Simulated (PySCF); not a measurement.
C₃H₁₁BFP.
Geometry (PBE0-D3(BJ)/def2-SVP, Å), atoms numbered from 1 in this order:
```xyz
17
C3H11BFP angstrom
C     -1.4881   -0.6153    0.6562
B     -0.2170    0.0590   -0.0843
C      0.4007    1.3493    0.7442
C     -0.3913    0.3301   -1.6687
P      1.3483   -1.0287    0.2183
F      1.5397   -2.5285   -0.3291
H     -2.3244    0.1052    0.6202
H     -1.8436   -1.5344    0.1619
H     -1.3259   -0.8482    1.7228
H      0.5696    1.1949    1.8238
H     -0.3974    2.1093    0.6707
H      1.3029    1.8188    0.3158
H     -1.1768    1.0942   -1.8038
H      0.5117    0.7176   -2.1725
H     -0.7239   -0.5641   -2.2212
H      1.6513   -1.2103    1.5923
H      2.5557   -0.4334   -0.2290
```

All values: PBE0/pcSseg-1 and PBE0/def2-SVPD (PySCF, non-relativistic), on one gas-phase PBE0-D3(BJ)/def2-SVP geometry that isn't relaxed in the solvent. The solvent is an IEF-PCM continuum (van der Waals radii × 1.2). Only the electrostatic response of the medium enters.

Gas phase at PBE0/pcSseg-1: HOMO -8.01 eV, LUMO -0.62 eV, dipole 2.57 D.

**Question.** What does the continuum do to the energy, the frontier levels and the dipole at PBE0/pcSseg-1 in acetone and water?

**Answer.** 
```tsv
solvent	ε	E(solvent) − E(gas) (kcal/mol)	polarisation term (kcal/mol)	distortion of the solute (kcal/mol)	HOMO (eV)	LUMO (eV)	dipole (D)
acetone	20.49	-4.58	-5.52	0.94	-7.78	-0.20	3.61
water	78.36	-4.89	-5.98	1.09	-7.77	-0.17	3.69
```

Polarisation term: ½ Σ q·V over the induced surface charges. Distortion: the rise of the solute's own energy as its density leaves the gas-phase optimum. From acetone to water the lowering changes by a factor 1.07, Onsager's factor (ε − 1)/(2ε + 1) by 1.06 and ε itself by 3.8.

**Question.** Which radius a makes the point-dipole formula ΔE = −[(ε − 1)/(2ε + 1)]·μ²/a³ give the value in water, with the gas-phase dipole?

**Answer.** μ = 1.013 au and |ΔE| = 0.00779 Eh give a = 2.12 Å; the farthest nucleus lies 2.98 Å from the centroid of the nuclei, so such a sphere wouldn't even hold the nuclei. The formula assumes a rigid point dipole at the centre of a sphere.

**Question.** Give the dipole vector in the frame of the coordinates (D, pointing from negative to positive charge), gas and water.

**Answer.** Gas (2.32, -0.05, 1.11), solvent (3.35, -0.20, 1.55). Its length changes by +43 % and its direction by 2°.

**Question.** Which Hirshfeld charges (PBE0/pcSseg-1) respond most in acetone (means over atoms taken as equivalent)?

**Answer.** 
| atoms | environment | gas (e) | solvent (e) | change |
| --- | --- | --- | --- | --- |
| H16/H17 | P–H hydrogen | +0.021 | +0.039 | +0.018 |
| P5 | phosphorus bonded to B, F and 2 H | +0.420 | +0.434 | +0.014 |
| F6 | phosphorus-bound fluorine | -0.140 | -0.151 | -0.011 |
| C1/C3/C4 | sp3 carbon bound to boron | -0.195 | -0.199 | -0.004 |
| H7 (×9) | methyl hydrogen | +0.027 | +0.025 | -0.002 |
| B2 | four-coordinate boron | +0.015 | +0.013 | -0.002 |

**Question.** Which Mayer bond orders change most in acetone?

**Answer.** 
```csv
bond,length (Å),gas,solvent,change
B2–P5,1.930,0.786,0.829,+0.043
P5–F6,1.608,0.897,0.876,-0.021
B2–C4,1.617,1.033,1.015,-0.018
C1–B2,1.618,1.031,1.014,-0.017
B2–C3,1.653,0.886,0.900,+0.014
C1–H9,1.104,0.953,0.957,+0.004
C4–H14,1.104,0.954,0.958,+0.004
C4–H15,1.102,0.962,0.965,+0.003
```

Gas phase at PBE0/def2-SVPD: HOMO -8.00 eV, LUMO -0.83 eV, dipole 2.46 D.

**Question.** What does the continuum do to the energy, the frontier levels and the dipole at PBE0/def2-SVPD in acetone?

**Answer.** 
```tsv
solvent	ε	E(solvent) − E(gas) (kcal/mol)	polarisation term (kcal/mol)	distortion of the solute (kcal/mol)	HOMO (eV)	LUMO (eV)	dipole (D)
acetone	20.49	-4.20	-5.18	0.98	-7.77	-0.43	3.53
```

**Question.** How does the static polarisability (PBE0/def2-SVPD, frozen core, with the continuum's full static response) change?

**Answer.** 
```csv
medium,isotropic (au),principal values (au),⟨r²⟩ of the electrons (bohr²)
gas,82.8,"78.2, 80.0, 90.1",875.2
acetone,112.7,"107.1, 109.0, 122.1",876.1
```

The isotropic value in acetone is 1.36 times the gas-phase one; no cavity-field correction is applied. ⟨r²⟩ is taken about the centre of nuclear charge.

Wall-clock times with 17 atoms in the input: PBE0/pcSseg-1 NMR shielding (3 runs), 18 to 26 s each; TDDFT PBE0/def2-SVPD (2 runs), 29 s to 3.4 min each. They ran on one thread of Intel Xeon Platinum 8488C. The times give a sense of scale, and aren't a controlled comparison. The hosts were shared with other jobs.
